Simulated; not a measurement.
Results of a calculation; reference values are marked as such.
Species: Md+. Configuration: [Rn] 5f13 7s0.75 6f0.25 (fractional occupations, a model configuration).

Code: a radial shooting solver on a logarithmic mesh with Libxc functionals. Model: scalar-relativistic Kohn-Sham, PW91, spin-polarised, spherical densities, finite nucleus; open shells are filled with parallel spins first (spin-orbit coupling, left out, can overturn this in heavy ions); Fermi nuclear charge, rms radius 5.89 fm (estimated from 0.836 A^(1/3) + 0.57 fm).

Energy parts (hartree):
| part | energy |
|---|---|
| total | -35610.6962 |
| kinetic | 43752.4267 |
| electron-nucleus | -91855.2868 |
| Hartree | 13055.4668 |
| exchange-correlation | -563.3029 |

Orbitals (lengths in bohr, moments of r in powers of bohr; r(max) is where P^2 peaks):
orbital,occ.,eigenvalue (hartree),r(max),<r>
1s up,1,-5373.760,0.006776,0.01181
1s down,1,-5373.760,0.006776,0.01181
2s up,1,-1042.933,0.04154,0.04950
2s down,1,-1042.933,0.04154,0.04950
2p up,3,-834.4873,0.03659,0.04750
2p down,3,-834.4870,0.03659,0.04750
3s up,1,-271.0905,0.1184,0.1281
3s down,1,-271.0852,0.1184,0.1281
3p up,3,-214.4281,0.1237,0.1346
3p down,3,-214.4223,0.1237,0.1346
3d up,5,-172.1662,0.1016,0.1231
3d down,5,-172.1616,0.1016,0.1231
4s up,1,-72.80542,0.2626,0.2748
4s down,1,-72.80187,0.2626,0.2748
4p up,3,-54.36943,0.2854,0.3003
4p down,3,-54.36644,0.2854,0.3003
4d up,5,-38.26543,0.2879,0.3102
4d down,5,-38.26206,0.2879,0.3102
4f up,7,-22.08409,0.2458,0.2995
4f down,7,-22.07886,0.2458,0.2995
5s up,1,-16.98107,0.5332,0.5561
5s down,1,-16.96541,0.5331,0.5559
5p up,3,-11.05125,0.5982,0.6321
5p down,3,-11.03148,0.5981,0.6319
5d up,5,-5.51418,0.6660,0.7294
5d down,5,-5.49154,0.6658,0.7292
6s up,1,-2.58099,1.118,1.229
6s down,1,-2.56097,1.118,1.230
6p up,3,-1.24034,1.373,1.581
6p down,3,-1.22264,1.374,1.579
5f up,7,-0.51151,0.8041,1.082
5f down,6,-0.48890,0.8039,1.083
7s up,0.75,-0.39911,2.934,3.375
7s down,0,-0.37644,2.959,3.345
6f up,0.25,-0.06661,10.32,11.12

The highest occupied level is 6f up at -1.813 eV. The configuration is held as typed, so some empty levels lie below it. The electron density at the nucleus is 1.496e+07 e/bohr^3 (large components only). The density falls to 0.001 e/bohr^3 at r = 4.13 bohr. Spin moment in Bohr magnetons: 2.

Cost: the calculation behind this needed 0.43 s (wall time) on one thread (processor not recorded).
